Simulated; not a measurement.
`B[SiH](Br)N=C` + H₂ → `C=N[SiH2]Br` + BH₃ at 400 K and 1 bar (hydrogenolysis of the Si–B bond).

Computed with an electronic-structure code on PBE0-D4/def2-TZVP structures; ΔE is electronic, products minus reactants. CCSD(T)/CBS adds triple-zeta CCSD(T) − MP2 to the extrapolated MP2 energy (def2 sets, frozen cores). This one scheme is used for every species. For Br outer-core shells are correlated without core-valence functions, which leaves a few kJ/mol of doubt a bond. Scalar relativity is left out up to krypton. One conformer a species, not always the lowest. Close contacts that the SMILES don't draw, and that count in the energies: Br···B 2.40 Å in `B[SiH](Br)N=C`.

```csv
species,CCSD(T)/CBS energy (Eh),H − E (kJ/mol),S (J/(mol·K))
`B[SiH](Br)N=C`,-2982.95807,196.9,396.0
H₂,-1.17544,38.0,139.0
`C=N[SiH2]Br`,-2957.59030,155.5,354.9
BH₃,-26.55200,82.6,199.4
```

H − E and S are ideal-gas, rigid-rotor, harmonic terms from PBE0-D4/def2-TZVP, for one conformer and one mirror image of each species. For small species the MP2-based limit differs from directly extrapolated CCSD(T) by up to some mEh (0.8 for H₂); such offsets cancel only in part. 1 Eh = 2625.50 kJ/mol, R = 8.31446 J/(mol·K).

**Question.** By hand: ΔE, ΔH, ΔS and ΔG.

**Answer.** ΔE = (-2957.59030) + (-26.55200) − (-2982.95807) − (-1.17544) = -0.00879 Eh = -23.1 kJ/mol. Δ(H − E) = 155.5 + 82.6 − 196.9 − 38.0 = 3.2, so ΔH = -19.9 kJ/mol. ΔS = 354.9 + 199.4 − 396.0 − 139.0 = 19.3 J/(mol·K). ΔG = -19.9 − 400 × (19.3)/1000 = -27.6 kJ/mol.

**Question.** By hand: the equilibrium constant, and the temperature at which ΔG would vanish if ΔH and ΔS stayed fixed.

**Answer.** log₁₀ K = −ΔG/(RT ln 10) = 3.6. ΔH and −TΔS have one sign here, so there is no such temperature.

TΔS isn't small against ΔH here. A doubt of 5 kJ/mol in ΔE shifts log₁₀ K by 0.7 here. Other conformers and mirror images would add mixing entropy, several J/(mol·K) or more a flexible species. These are equilibria of isolated gas molecules and say nothing of rates. Largest T1 diagnostic: 0.013 (customary marks: 0.02 for closed shells, 0.045 for open ones).

Wall times of runs on species here (2 to 10 atoms): PBE0-D4/def2-TZVP relaxation (4 runs), 0.15 to 61 s each; PBE0-D4/def2-TZVP vibrational analysis (4 runs), 0.15 s to 2.3 min each. They ran on 2 to 4 threads of Arm Neoverse V2 (where recorded). Some hosts were shared, and the program was a development build.
